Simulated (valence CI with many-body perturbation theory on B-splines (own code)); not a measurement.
The numbers below are computed, except where a source is named.
Sensitivity of CI+MBPT for Sg100+

Level of theory: relativistic CI+MBPT: four valence electrons over a frozen Dirac-Fock core [He], a basis of 6 s, 6 p, 5 d, 3 f, 1 g functions for each j, with the one-electron correlation potential Σ1, the two-electron term Σ2, the three-electron term Σ3, Breit, model QED; selected CI, second order for the rest, scaled by the run's own slope (own B-spline code, finite nucleus).

No measured spectrum was set against this ion. As an estimate, large intervals hold to a few tenths of a per cent, small ones and those within an open d or f shell to about a per cent.

The reference run has the lowest level (2s^2 2p1/2^2) J=0 and an ionisation energy of 44926.1 eV. Its largest variational space holds 7307 state functions.

Levels are named by their leading jj configuration (3d3/2^4 stands for four electrons in 3d with j = 3/2), which in mixed levels can hold well under half, so a name can repeat and another be missing. Letters in brackets count levels of one name in rising energy.

Changed runs:
A. screening of Σ1 on → off
B. correlating orbitals by l 3 3 3 2 1 → 4 4 0 0 0
C. scale of Σ1 1 → 0; hole-hole ladder in Σ2 on → off
D. Davidson tolerance 2e-05 → 0.03 (bad on purpose)

Excitation energies of the reference run in × 10³ cm⁻¹, and shifts in cm⁻¹:

| Level | Reference | A | B | C | D |
| --- | --- | --- | --- | --- | --- |
| (2s^2 2p1/2 2p3/2) J=1 | 66708 | +2.8 | -1735 | -6393 | 0 |
| (2s^2 2p1/2 2p3/2) J=2 | 66803 | +2.8 | -350 | -6389 | 0 |
| (2s 2p1/2^2 2p3/2) J=2 | 71111 | -0.4 | +140 | -369 | 0 |
| (2s 2p1/2^2 2p3/2) J=1 | 72328 | -0.4 | +5832 | -373 | 0 |
| (2s^2 2p3/2^2) J=2 | 134288 | +5.6 | -1790 | -12733 | 0 |
| (2s^2 2p3/2^2) J=0 | 135175 | +5.6 | -1143 | -12675 | 0 |
| (2s 2p1/2 2p3/2^2) J=2 [a] | 137614 | +2.5 | -4130 | -6787 | -0.1 |
| (2s 2p1/2 2p3/2^2) J=3 | 137943 | +2.4 | -297 | -6771 | 0 |
| (2s 2p1/2 2p3/2^2) J=0 | 139058 | +2.5 | +1058 | -6732 | 0 |
| (2s 2p1/2 2p3/2^2) J=2 [b] | 139334 | +2.5 | +5194 | -6782 | 0 |
| (2s 2p1/2 2p3/2^2) J=1 [a] | 139342 | +2.5 | +3500 | -6780 | 0 |
| (2s 2p1/2 2p3/2^2) J=1 [b] | 139398 | +2.4 | +3232 | -6717 | 0 |
| Ionisation energy (eV) | 44926.1 | -0.0003 | -1.1 | -1.1 | 0 |

Time and hardware: 4 timed runs behind this needed 3.9 to 6.1 s of wall time each, on one thread of Arm Neoverse V1. The hosts were shared, so the times are rough.
